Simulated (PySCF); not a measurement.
## Dipole response of Sg(67+) (seaborgium, charge +67)

[Kr] 4d3, high-spin 4F determinant. All numbers are calculated (PySCF 2.14, no relativity, point nucleus, in an uncontracted even-tempered set (17 s from 11 bohr⁻², ratio 2.5; 11 p from 15 bohr⁻², ratio 2.5; 8 d from 15 bohr⁻², ratio 2.5; 4 f from 63 bohr⁻², ratio 2.7; 3 g from 94 bohr⁻², ratio 2.7)). Coupled (time-dependent) response in atomic units; α is the mean over directions.

```json
{"method": "UHF", "mean α (bohr³)": "0.01113", "C₆ (like pair)": "0.001368", "S(−4)": "7.987e-05"}
{"method": "PBE0", "mean α (bohr³)": "0.01112", "C₆ (like pair)": "0.001358", "S(−4)": "8.118e-05"}
```

S(−4) is the Cauchy moment in α(ω) = α(0) + S(−4) ω² + …

Spin-orbit coupling is absent.

α(iu) at UHF:

```tsv
u (hartree)	α(iu) (bohr³)
0	0.01113
1.00	0.01105
2.00	0.01082
4.00	0.01000
6.00	0.008918
8.00	0.007797
10.0	0.006771
15.0	0.004849
20.0	0.003678
30.0	0.002473
50.0	0.001563
```

For an ion, C₆ is the dispersion term alone; charge-induced terms of lower order in 1/R come first.

A non-relativistic calculation at this Z misses sizeable relativistic shifts. Spin-orbit coupling is strong in this species (close to jj coupling), so the high-spin LS determinant is a model state, not a physical level.
